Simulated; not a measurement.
One geometry of Dy(CH2SiH3)3 (C3H15DySi3), several levels of theory.

```yaml
crystal:
  periodic: [false, false, false]
  atoms:
    - {symbol: Dy, position_ang: [-0.064017, -0.111930, -0.373910]}
    - {symbol: C, position_ang: [2.017194, 0.196990, 0.723019]}
    - {symbol: Si, position_ang: [2.946234, 0.128297, -0.868967]}
    - {symbol: H, position_ang: [2.031744, 1.202967, 1.196296]}
    - {symbol: H, position_ang: [2.326735, -0.568630, 1.464104]}
    - {symbol: H, position_ang: [1.799900, 0.010608, -1.942088]}
    - {symbol: H, position_ang: [3.694422, 1.343062, -1.348827]}
    - {symbol: H, position_ang: [3.748328, -1.118431, -1.124776]}
    - {symbol: C, position_ang: [-1.301203, 1.829778, -0.019823]}
    - {symbol: Si, position_ang: [-1.038362, 2.450929, 1.725720]}
    - {symbol: H, position_ang: [-1.120818, 2.643240, -0.758622]}
    - {symbol: H, position_ang: [-2.358976, 1.488043, -0.138272]}
    - {symbol: H, position_ang: [-0.907207, 1.268739, 2.670177]}
    - {symbol: H, position_ang: [0.250656, 3.230579, 1.828635]}
    - {symbol: H, position_ang: [-2.140571, 3.318567, 2.295754]}
    - {symbol: C, position_ang: [-1.318793, -2.010419, 0.324122]}
    - {symbol: Si, position_ang: [-1.424660, -2.666207, -1.397074]}
    - {symbol: H, position_ang: [-0.756481, -2.675120, 1.014655]}
    - {symbol: H, position_ang: [-2.309765, -1.775784, 0.766996]}
    - {symbol: H, position_ang: [-2.768091, -2.650739, -2.074831]}
    - {symbol: H, position_ang: [-0.621841, -1.600228, -2.234099]}
    - {symbol: H, position_ang: [-0.684416, -3.934311, -1.728189]}
basis:
  gaussian: {orbitals: def2-TZVP, initial_orbitals: start.molden}
magnetization: {spin_polarized: true, initial_magnetization: 5}
hamiltonian: {xc: pbe, dispersion: d4}
scf: {omitted_lower_state_checks: [starts]}
output: {forces: true, orbitals: {seedname: orbitals}}
```

The file start.molden holds the orbitals of an earlier run on this structure, at another level or in another basis.

```sh
$ dft run in.yaml --threads 4 --pin off --events-out ev --progress --plain --max-ram 6963MiB
```

Shortened log:

```
Functional definition: PBE
  name "PBE"
  cite "Perdew, Burke & Ernzerhof, Phys. Rev. Lett. 77, 3865 (1996) doi:10.1103/PhysRevLett.77.3865"
  parent pbe
  parameter kappa = 0.804
  parameter beta = 0.06672455060314922
  exchange = pbe_x(kappa = kappa, mu = beta*pi^2/3)
  correlation = pbe_c(beta = beta)
these checks for a lower state are left out or cut short: starts
basis functions trapped inside cores are left out: 1
2792 factors; their error is unknown
mean field evaluation 1: about -51042.6037 eV, gradient 1.2e1 eV
mean field evaluation 2: about -51043.0073 eV, gradient 2.4e0 eV
mean field evaluation 4: about -51042.9816 eV, gradient 5.3e-1 eV
mean field evaluation 8: about -51042.9835 eV, gradient 1.2e-2 eV
mean field evaluation 16: about -51042.9835 eV, gradient 1.5e-5 eV
mean field -51042.98346423 eV, -1875.7950441338 hartree, gradient 1.7e-8 eV, S^2 8.759067; 0 other end points of the search recorded, 0 dependent functions left out
the calculation of the forces begins
reference -51042.98357647 eV, -1875.7950482584 hartree; 59, 54 occupied and 327, 332 virtual orbitals, 2792 factors
Total energy: -51043.57124909 eV, -1875.8166448287 hartree
Atom 0 at    -0.064017    -0.111930    -0.373910 Å, force    -0.164913     0.179634     0.231588 eV/Å
Atom 1 at     2.017194     0.196990     0.723019 Å, force     0.074949     0.063880     0.098020 eV/Å
Atom 2 at     2.946234     0.128297    -0.868967 Å, force    -0.086508    -0.002259     0.036298 eV/Å
Atom 3 at     2.031744     1.202967     1.196296 Å, force    -0.011338    -0.276357    -0.144215 eV/Å
Atom 4 at     2.326735    -0.568630     1.464104 Å, force    -0.134025     0.192899    -0.245566 eV/Å
Atom 5 at     1.799900     0.010608    -1.942088 Å, force     0.079971    -0.006912     0.082392 eV/Å
Atom 6 at     3.694422     1.343062    -1.348827 Å, force    -0.077334    -0.122779     0.049056 eV/Å
Atom 7 at     3.748328    -1.118431    -1.124776 Å, force    -0.081615     0.120678     0.028095 eV/Å
Atom 8 at    -1.301203     1.829778    -0.019823 Å, force     0.003839    -0.040111    -0.057921 eV/Å
Atom 9 at    -1.038362     2.450929     1.725720 Å, force    -0.007486    -0.045306    -0.040971 eV/Å
Atom 10 at    -1.120818     2.643240    -0.758622 Å, force    -0.024146    -0.247387     0.186714 eV/Å
Atom 11 at    -2.358976     1.488043    -0.138272 Å, force     0.314066     0.015280     0.041966 eV/Å
Atom 12 at    -0.907207     1.268739     2.670177 Å, force    -0.014768     0.121379    -0.120991 eV/Å
Atom 13 at     0.250656     3.230579     1.828635 Å, force    -0.141623    -0.092100    -0.023515 eV/Å
Atom 14 at    -2.140571     3.318567     2.295754 Å, force     0.129293    -0.098545    -0.063875 eV/Å
Atom 15 at    -1.318793    -2.010419     0.324122 Å, force    -0.099036    -0.066303     0.074089 eV/Å
Atom 16 at    -1.424660    -2.666207    -1.397074 Å, force     0.054778     0.070788     0.048736 eV/Å
Atom 17 at    -0.756481    -2.675120     1.014655 Å, force    -0.110346     0.224234    -0.219005 eV/Å
Atom 18 at    -2.309765    -1.775784     0.766996 Å, force     0.292443    -0.047941    -0.133714 eV/Å
Atom 19 at    -2.768091    -2.650739    -2.074831 Å, force     0.134188     0.001685     0.069447 eV/Å
Atom 20 at    -0.621841    -1.600228    -2.234099 Å, force    -0.051886    -0.071700     0.068364 eV/Å
Atom 21 at    -0.684416    -3.934311    -1.728189 Å, force    -0.078502     0.127243     0.035009 eV/Å
Dipole moment:     0.078465    -0.223649    -0.408300 e Å
Checks for a lower state left out: starts
```

It took 3.4 min on 4 threads of Arm Neoverse V2 on a shared host, peak host memory 2.7 GiB.

The first input with `hamiltonian: {xc: lda}`, `output: {orbitals: {seedname: orbitals}}` (abridged; 41 s):

```
Functional definition: SPW92
basis functions trapped inside cores are left out: 1
mean field evaluation 16: about -50913.1337 eV, gradient 8.5e-5 eV
mean field -50913.13373836 eV, -1871.0231547232 hartree, gradient 2.4e-6 eV, S^2 8.761510
Total energy: -50913.13383387 eV, -1871.0231582333 hartree
Checks for a lower state left out: starts
```

As the first input, with `gaussian: {orbitals: def2-SVP, initial_orbitals: start.molden}`, `correlation: {method: mp2}`, `output: {orbitals: {seedname: orbitals}}` and without the key `hamiltonian` (abridged; 2.6 min):

```
Functional definition: HF
basis functions trapped inside cores are left out: 1
mean field evaluation 16: about -50901.4476 eV, gradient 3.3e-2 eV
mean field -50901.44765683 eV, -1870.5936991482 hartree, gradient 1.6e-9 eV, S^2 8.761419
22 core orbitals not correlated, not the lowest: weight in the atoms' cores, before any rotation towards them, 1.000 or more for the frozen orbitals, at most 0.000 for the correlated occupied ones
second order -45.95828263 eV of doubles, -0.00000000 eV of singles
Total energy: -50947.40593946 eV, -1872.2826348832 hartree
Checks for a lower state left out: starts
```

The first input with `gaussian: {orbitals: def2-SVP, initial_orbitals: start.molden}`, `hamiltonian: {xc: pbe}`, `correlation: {method: rpa}` and without the key `output` (abridged; 85 s):

```
Functional definition: PBE
basis functions trapped inside cores are left out: 1
mean field evaluation 16: about -51030.0212 eV, gradient 4.4e-5 eV
mean field -51030.02116342 eV, -1875.3186883649 hartree, gradient 3.5e-6 eV, S^2 8.758435
22 core orbitals not correlated, not the lowest: weight in the atoms' cores, before any rotation towards them, 1.000 or more for the frozen orbitals, at most 0.000 for the correlated occupied ones
Total energy: -50969.04999201 eV, -1873.0780391433 hartree
Checks for a lower state left out: starts
```

As the first input, with `gaussian: {orbitals: def2-SVP, initial_orbitals: start.molden}`, `hamiltonian: {xc: pbe0, dispersion: d4}`, `output: {orbitals: {seedname: orbitals}}` (abridged; 2 min):

```
Functional definition: PBE0
basis functions trapped inside cores are left out: 1
mean field evaluation 16: about -51028.6291 eV, gradient 6.7e-5 eV
mean field -51028.62906753 eV, -1875.2675297848 hartree, gradient 3.8e-6 eV, S^2 8.759022
Total energy: -51029.14242243 eV, -1875.2863952293 hartree
Checks for a lower state left out: starts
```

First input, but with `hamiltonian: {xc: pbe0, dispersion: d4}`, `output: {orbitals: {seedname: orbitals}}` (abridged; 6.1 min):

```
Functional definition: PBE0
basis functions trapped inside cores are left out: 1
the host lacks memory for fits, so the integrals are decomposed
mean field evaluation 16: about -51041.2045 eV, gradient 2.7e-5 eV
mean field -51041.20453360 eV, -1875.7296696388 hartree, gradient 6.0e-6 eV, S^2 8.759500
Total energy: -51041.71790476 eV, -1875.7485356809 hartree
Checks for a lower state left out: starts
```

The first input with `gaussian: {orbitals: def2-SVP, initial_orbitals: start.molden}`, `output: {orbitals: {seedname: orbitals}}` (abridged; 61 s):

```
Functional definition: PBE
basis functions trapped inside cores are left out: 1
mean field evaluation 16: about -51030.0212 eV, gradient 3.7e-5 eV
mean field -51030.02121585 eV, -1875.3186902919 hartree, gradient 5.4e-6 eV, S^2 8.758435
Total energy: -51030.60898089 eV, -1875.3402902585 hartree
Checks for a lower state left out: starts
```

Geometry: PBE-D4/def2-SVP.

In the def2 sets Dy takes a core potential; there is no spin–orbit coupling. Correlated methods freeze 22 core orbitals; core or outer-core shells of Dy are correlated, in sets that lack core-valence functions. With an open 4f shell the SCF may have ended on a state above the lowest.
